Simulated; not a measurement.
`CCc1ncc[nH]1` + CH₄ → `Cc1ncc[nH]1` + `CC` at 298.15 K and 1 bar (formal exchange of groups at a C–C bond).

Computed with an electronic-structure code on PBE0-D4/def2-TZVP structures; ΔE is electronic, products minus reactants. CBS: MP2 limit from def2 TZ/QZ plus the TZ coupled-cluster correction, frozen cores. This one scheme is used for every species. One conformer a species, not always the lowest.

```
       species  CCSD(T)/CBS energy (Eh)  H − E (kJ/mol)  S (J/(mol·K))
`CCc1ncc[nH]1`               -304.48018           356.3          348.4
           CH₄                -40.46206           127.4          186.2
 `Cc1ncc[nH]1`               -265.21940           277.2          311.9
          `CC`                -79.71954           207.7          227.7
```

H − E and S are ideal-gas, rigid-rotor, harmonic terms from PBE0-D4/def2-TZVP, for one conformer and one mirror image of each species. 1 Eh = 2625.50 kJ/mol, R = 8.31446 J/(mol·K).

Q: By hand: ΔE, ΔH, ΔS and ΔG.

A: ΔE = (-265.21940) + (-79.71954) − (-304.48018) − (-40.46206) = 0.00330 Eh = 8.7 kJ/mol. Δ(H − E) = 277.2 + 207.7 − 356.3 − 127.4 = 1.2, so ΔH = 9.9 kJ/mol. ΔS = 311.9 + 227.7 − 348.4 − 186.2 = 5.0 J/(mol·K). ΔG = 9.9 − 298.15 × (5.0)/1000 = 8.4 kJ/mol.

Q: By hand: the equilibrium constant, and the temperature at which ΔG would vanish if ΔH and ΔS stayed fixed.

A: log₁₀ K = −ΔG/(RT ln 10) = -1.5. ΔG = 0 at ΔH/ΔS = 1980 K, though so small a ΔH makes that figure unsure.

The number of gas molecules stays the same, so ΔS is small and ΔH decides. A doubt of 5 kJ/mol in ΔE shifts log₁₀ K by 0.9 here. Other conformers and mirror images would add mixing entropy, several J/(mol·K) or more a flexible species. Modes under 60 cm⁻¹, often nearly free rotors, make the harmonic entropy too high. These are equilibria of isolated gas molecules and say nothing of rates. Largest T1 diagnostic: 0.012 (customary marks: 0.02 for closed shells, 0.045 for open ones).

Wall times of runs on species here (5 to 15 atoms): PBE0-D4/def2-TZVP relaxation (4 runs), 0.85 to 23 s each on 2 to 4 threads, plus one NVIDIA H100 GPU for one of the runs; PBE0-D4/def2-TZVP vibrational analysis (4 runs), 1.7 s to 3.7 min each on 2 to 4 threads, plus one NVIDIA H100 GPU for one of the runs. They ran on AMD EPYC 7R13 or Arm Neoverse V1 (where recorded). Some hosts and some GPUs were shared with other jobs. The program was a development build.
